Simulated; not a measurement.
Pd XV, 32 electrons, occupied as [Ar] 3d10 4s2 4p2. All-electron calculation, scalar-relativistic Kohn-Sham, SCAN, spin-unpolarised, spherical densities, finite nucleus; meta-GGA in the generalised Kohn-Sham scheme; Fermi nuclear charge, rms radius 4.5318 fm. Program: a radial shooting solver on a logarithmic mesh with Libxc functionals.

Normalised radial functions P(r) = r R(r), r in bohr:

```
   r/bohr * 3p, o 4p (the largest magnitude, 1.8, reaches the edge; | marks zero, & curves that meet)
 0.002958                             &
 0.003336                             &
 0.003791                             &
 0.004274                             &
 0.004858                             &
 0.005477                             o*
 0.006225                             o*
 0.007075                             o*
 0.007978                             |&
 0.009067                             |&
  0.01022                             |o*
  0.01162                             |o*
   0.0131                             |o*
  0.01489                             |o *
  0.01692                             | o *
  0.01908                             | o *
  0.02169                             |  o *
  0.02445                             |  o  *
  0.02779                             |   o  *
  0.03133                             |   o   *
  0.03561                             |    o    *
  0.04047                             |    o     *
  0.04563                             |     o     *
  0.05186                             |     o       *
  0.05848                             |      o      *
  0.06646                             |      o       *
  0.07494                             |      o       *
  0.08517                             |      o      *
   0.0968                             |     o      *
   0.1091                             |   o      *
    0.124                             |  o   *
   0.1399                             o  *
    0.159                          *o |
   0.1792                     *  o    |
   0.2037               *     o       |
   0.2315          *        o         |
    0.261      *           o          |
   0.2967   *              o          |
   0.3345  *                 o        |
   0.3802   *                   o     |
   0.4286      *                    o |
   0.4872         *                   |   o
   0.5537              *              |        o
   0.6243                  *          |             o
   0.7096                      *      |                o
      0.8                        *    |                  o
   0.9093                           * |                 o
    1.025                            *|               o
    1.165                            *|            o
    1.324                             *        o
    1.493                             *     o
    1.697                             *  o
    1.913                             * o
    2.175                             *o
    2.452                             &
    2.787                             &
```

3p: eigenvalue -842.93 eV, 1 radial node at r = 0.149 bohr, <r> = 0.375 bohr, 90 % of the charge inside 0.563 bohr. 4p: eigenvalue -326.97 eV, 2 radial nodes at r = 0.142, 0.448 bohr, <r> = 0.881 bohr, 90 % of the charge inside 1.26 bohr.

Cost: the calculation behind this needed 0.13 s of wall time on one thread (processor not recorded).
